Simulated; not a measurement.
Reactions of `N=C[CH2][GeH3]`.

Computed with an electronic-structure code on PBE0-D4/def2-TZVP structures; ΔE is electronic, products minus reactants. CCSD(T)/CBS is the MP2 limit (def2-TZVPP, def2-QZVPP) plus CCSD(T) − MP2 in def2-TZVPP, frozen cores. This one scheme is used for every species, atoms too. For atomizations the MP2-based limit and the directly extrapolated one differ by several kJ/mol either way, and by 10 to 25 for some Ge, Se and Sn compounds, so smaller differences from it don't rank the levels. Functionals use def2-TZVPP. No spin–orbit coupling; open shells (•) take unrestricted orbitals. Spin–orbit coupling would lower the free atoms: a little for C; clearly for Ge. Elements past krypton have def2 core potentials. For Ge, Se, Te outer-core shells are correlated without core-valence functions, so the limit isn't a true one: a few kJ/mol of doubt a bond, and 10 to 20 or more in all where bonds break to atoms. Scalar relativity is left out up to krypton. One conformer a species, not always the lowest.

```tsv
reaction	CCSD(T)/CBS(def2) (eV)
`N=C[CH2][GeH3]` → 2 C• + Ge• + 7 H• + N•	39.89
`N=C[CH2][GeH3]` + CH₃SH → `C[S][GeH3]` + `CC=N`	-0.57
`N=C[CH2][GeH3]` + `N[SiH](O)F` → `O[SiH](F)[NH][GeH3]` + `CC=N`	-0.21
`N=C[CH2][GeH3]` + `C[SeH]` → `C[Se]C=N` + `[CH3][GeH3]`	-0.02
`N=C[CH2][GeH3]` + `N[SiH3]` → `[SiH3]N[CH2][GeH3]` + `C=N`	?
`N=C[CH2][GeH3]` + `F[SiH]1CN1` → `F[SiH]1C[N]1[GeH3]` + `CC=N`	-0.38
`N=C[CH2][GeH3]` → `[GeH2]` + `CC=N`	1.64
`N=C[CH2][GeH3]` + `C[SeH]` → `C[Se]CC=N` + GeH₄	0.22
`N=C[CH2][GeH3]` + H₂Te → `[GeH3][CH2][TeH]` + `C=N`	?
`N=C[CH2][GeH3]` + `N[SiH](O)O` → `O[SiH](O)[NH][GeH3]` + `CC=N`	?
```

Fill in the missing values. (Estimate.)

The calculation gave: `N=C[CH2][GeH3]` + `N[SiH3]` → `[SiH3]N[CH2][GeH3]` + `C=N`: +0.75 eV; `N=C[CH2][GeH3]` + H₂Te → `[GeH3][CH2][TeH]` + `C=N`: +0.14 eV; `N=C[CH2][GeH3]` + `N[SiH](O)O` → `O[SiH](O)[NH][GeH3]` + `CC=N`: -0.23 eV.

Largest T1 diagnostic: 0.012, for `F[SiH]1C[N]1[GeH3]`.

Wall times of runs on species here (3 to 13 atoms): PBE0-D4/def2-TZVPP single point (21 runs), 0.25 to 6 s each on 2 to 4 threads, plus one NVIDIA H100 GPU for one of the runs; PBE0-D4/def2-TZVP vibrational analysis (17 runs), 1.5 s to 2.6 min each on 2 to 4 threads, plus one NVIDIA H100 GPU for one of the runs. They ran on various AMD EPYC, Arm Neoverse and Intel Xeon processors (where recorded). Some hosts and some GPUs were shared, and the program was a development build.
